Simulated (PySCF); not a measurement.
Species: C6H9FO2.
SMILES with atom numbers: `[CH2:1]=[CH:2][C@@:3]1([F:4])[CH2:5][O:6][CH2:7][CH2:8][O:9]1`

Geometry (GFN2-xTB, Å), atoms numbered from 1 in this order:
```xyz
18
C6H9FO2 angstrom
C      2.9193   -0.3136   -0.6973
C      1.9190    0.0837    0.0640
C      0.4817    0.0953   -0.3788
F      0.4190    0.1067   -1.7733
C     -0.2492   -1.1782    0.0993
O     -1.6356   -1.1162   -0.1161
C     -2.1875    0.0520    0.4545
C     -1.5212    1.2874   -0.1440
O     -0.1185    1.2491    0.0975
H      3.9340   -0.3076   -0.3404
H      2.7579   -0.6486   -1.7079
H      2.0574    0.4418    1.0726
H     -0.0311   -1.3088    1.1709
H      0.1191   -2.0382   -0.4614
H     -3.2531    0.0304    0.2263
H     -2.0382    0.0420    1.5452
H     -1.7074    1.3249   -1.2240
H     -1.8743    2.2042    0.3279
```

Probes without a nucleus sit at each ring's centroid and 1 Å off its mean plane on both sides; NICS is minus the shielding there, NICSzz its component along the normal. Level: GIAO PBE0/pcSseg-1 (PySCF, non-relativistic, gas phase) on the GFN2-xTB geometry, one conformer.

Ring bond lengths (Å), with Mayer bond orders in brackets: C3–C5 1.544 (0.97), C5–O6 1.404 (0.94), O6–C7 1.412 (0.92), C7–C8 1.526 (1.05), C8–O9 1.424 (0.88), O9–C3 1.385 (0.98).

Q: Give the NICS values of each ring in ppm.

A: 
```csv
ring,type,NICS(0),"NICS(1), two faces","NICS(1)zz, two faces",rms pucker (Å),"centre to ring atoms, mean (Å)"
C3–C5–O6–C7–C8–O9,6-membered ring with 2 O; formal bonds all single,-1.0,-1.2 / -0.2,2.6 / 4.6,0.22,1.40
```

Q: What can be read from them?

A: 
- C3–C5–O6–C7–C8–O9: mean NICS(1)zz 3.6 ppm, deshielded. C3, C5, C7, C8 have four or more neighbours, and the NICS criterion for π rings isn't applied.

Q: What is the mean of the two in-plane components of NICS at the second NICS(1) probe listed for ring C3–C5–O6–C7–C8–O9, 1 Å off the ring?

A: The isotropic value is a third of the trace: (3 × -0.2 − (4.6))/2 = -2.6 ppm.

Q: What are the shieldings of the ring atoms and their hydrogens in the same run (means over atoms taken as equivalent)?

A: 
```
atoms                 environment  σ isotropic (ppm)  principal values of the symmetric part, first atom (ppm)
   C3              sp3 C–F carbon               73.9                                         51.2, 66.8, 103.7
   C5  sp3 carbon bound to oxygen              112.0                                        91.2, 104.0, 140.7
   O6         cyclic ether oxygen              305.9                                       269.0, 316.4, 332.4
   C7  sp3 carbon bound to oxygen              118.1                                        95.9, 110.7, 147.8
   C8  sp3 carbon bound to oxygen              122.1                                       104.1, 111.0, 151.3
   O9         cyclic ether oxygen              243.5                                       172.8, 246.3, 311.5
  H13          methylene hydrogen              28.15                                          23.7, 28.8, 32.0
  H14          methylene hydrogen              27.92                                          24.3, 27.8, 31.6
  H15          methylene hydrogen              27.97                                          24.1, 26.4, 33.4
  H16          methylene hydrogen              27.89                                          23.5, 27.0, 33.2
  H17          methylene hydrogen              27.02                                          22.8, 25.8, 32.4
  H18          methylene hydrogen              28.14                                          24.0, 26.8, 33.6
```

Run time: the PBE0/pcSseg-1 NMR shielding run behind this (18 atoms in its input) needed 33 s on one thread (processor not recorded).
